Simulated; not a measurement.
Consider the redistribution: `BN([SiH3])[SiH2]F` + `CBOC` → `CBO[SiH2]F` + `BN(C)[SiH3]`.

Program: an electronic-structure code. Geometries: PBE0-D4/def2-TZVP. ΔE: electronic, gas phase. CCSD(T)/CBS is the MP2 limit (def2-TZVPP, def2-QZVPP) plus CCSD(T) − MP2 in def2-TZVPP, frozen cores. Each species was taken in one conformer, which may not be the lowest.

`BN([SiH3])[SiH2]F`:

```xyz
12

B     0.073   -1.395   -0.894
N     0.025   -0.222   -0.105
Si    0.472    1.293   -0.884
Si   -0.481   -0.282    1.550
F    -1.942    0.351    1.684
H    -0.237   -2.452   -0.425
H     0.434   -1.316   -2.037
H     0.308    2.378    0.117
H    -0.411    1.548   -2.046
H     1.885    1.235   -1.332
H     0.415    0.552    2.381
H    -0.542   -1.689    1.991
```

`CBOC`:

Cartesian coordinates in Å:
```
C -0.597 -0.216 1.807
B -0.478 -0.102 0.256
O 0.722 0.154 -0.302
C 0.895 0.266 -1.698
H 0.349 -0.057 2.327
H -1.332 0.504 2.185
H -0.988 -1.202 2.084
H -1.432 -0.238 -0.472
H 1.297 1.255 -1.929
H -0.050 0.125 -2.230
H 1.613 -0.488 -2.029
```

`CBO[SiH2]F`:

Z-matrix (Å, degrees):
```
C
B 1 1.556
H 1 1.096 2 110.0
H 1 1.096 2 109.7 3 -115.1
H 1 1.091 2 113.8 3 122.6
O 2 1.363 1 120.6 3 -123.2
H 2 1.207 1 121.5 3 56.6
Si 6 1.637 2 131.8 1 -177.5
F 8 1.591 6 108.3 2 101.6
H 8 1.479 6 110.8 2 -16.6
H 8 1.475 6 108.1 2 -141.8
```

`BN(C)[SiH3]`:

Z-matrix (Å, degrees):
```
C
N 1 1.458
H 1 1.090 2 109.8
H 1 1.095 2 111.1 3 120.0
H 1 1.095 2 111.1 3 -120.0
Si 2 1.751 1 115.8 3 -180.0
B 2 1.396 1 121.9 3 0.1
H 6 1.488 2 109.3 1 -58.8
H 6 1.488 2 109.3 1 58.7
H 6 1.479 2 109.3 1 180.0
H 7 1.197 2 119.3 1 180.0
H 7 1.200 2 119.3 1 -0.0
```

```tsv
species	CCSD/CBS(def2) energy (Eh)
`BN([SiH3])[SiH2]F`	-761.76488
`CBOC`	-180.29958
`CBO[SiH2]F`	-530.63596
`BN(C)[SiH3]`	-411.45279
```

(1) Work out ΔE.

Largest T1 diagnostic among the species: 0.012.

Answers

(1) ΔE = (-530.63596) + (-411.45279) − (-761.76488) − (-180.29958) = -0.02429 Eh = -15.2 kcal/mol. CCSD(T)/CBS gives -15.0 kcal/mol.

Wall times of runs on species here (11 to 12 atoms): PBE0-D4/def2-TZVPP single point (4 runs), 2.6 to 4.9 s each on 2 to 4 threads; MP2/def2-QZVPP single point (4 runs), 19 to 41 s each on 2 to 4 threads; PBE0-D4/def2-TZVP relaxation (4 runs), 19 to 60 s each on 2 to 4 threads; CCSD(T)/def2-TZVPP single point (4 runs), 2.3 to 11 min each on 2 to 4 threads; PBE0-D4/def2-TZVP vibrational analysis (2 runs), 2.5 to 3.8 min each on 2 threads. They ran on Arm Neoverse V1 or Intel Xeon Platinum 8375C (where recorded). Some hosts were shared, so the times are rough. The program was a development build.
